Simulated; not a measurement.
Pu XXXVIII, configuration [Kr] 4d10 4f11.

All-electron calculation, non-relativistic Kohn-Sham, TPSS, spin-polarised, spherical densities, point nucleus; open shells are filled with parallel spins first (spin-orbit coupling, left out, can overturn this in heavy ions); meta-GGA in the generalised Kohn-Sham scheme; relativity is left out, which matters for an element this heavy. Program: a radial shooting solver on a logarithmic mesh with Libxc functionals.

Energy parts (eV):
part                       energy
total                  -715841.58
kinetic                 715743.98
electron-nucleus      -1622498.22
Hartree                 201793.03
exchange-correlation    -10880.37

Orbitals (lengths in bohr, moments of r in powers of bohr; r(max) is where P^2 peaks; r(90%) holds 90 % of the orbital's charge):
orbital  occ.  eigenvalue (eV)   r(max)      <r^2>      <r>  r(90%)
1s up       1        -106386.2  0.01068  0.0003454  0.01608  0.0286
1s down     1        -106386.2  0.01068  0.0003454  0.01608  0.0286
2s up       1        -19575.38  0.05772   0.005292  0.06723   0.103
2s down     1        -19575.20  0.05772   0.005292  0.06723   0.103
2p up       3        -18991.59  0.04467   0.003885  0.05669  0.0913
2p down     3        -18991.48  0.04467   0.003884  0.05668  0.0913
3s up       1        -5888.591   0.1556    0.03159   0.1666   0.242
3s down     1        -5883.380   0.1555    0.03156   0.1665   0.242
3p up       3        -5603.747   0.1457    0.02878   0.1579   0.234
3p down     3        -5599.049   0.1456    0.02875   0.1578   0.234
3d up       5        -5074.916   0.1135    0.02171   0.1367   0.210
3d down     5        -5071.540   0.1134    0.02169   0.1366   0.210
4s up       1        -2349.745   0.3337     0.1339   0.3454   0.489
4s down     1        -2344.602   0.3338     0.1341   0.3457   0.489
4p up       3        -2216.393   0.3296     0.1330   0.3431   0.491
4p down     3        -2211.126   0.3297     0.1332   0.3434   0.491
4d up       5        -1970.077   0.3152     0.1282   0.3349   0.490
4d down     5        -1964.405   0.3154     0.1285   0.3354   0.490
4f up       7        -1635.093   0.2622     0.1116   0.3121   0.471
4f down     4        -1628.271   0.2625     0.1121   0.3127   0.473

The highest occupied level is 4f down at -1628.3 eV. The electron density at the nucleus is 5.994e+05 e/bohr^3. Spin moment in Bohr magnetons: 3. The spin density at the nucleus is -5.50 e/bohr^3 (1s 0.01, 2s -1.26, 3s -10.50, 4s 6.26).

Time and hardware: the run behind this took 0.17 s on one thread (processor not recorded).
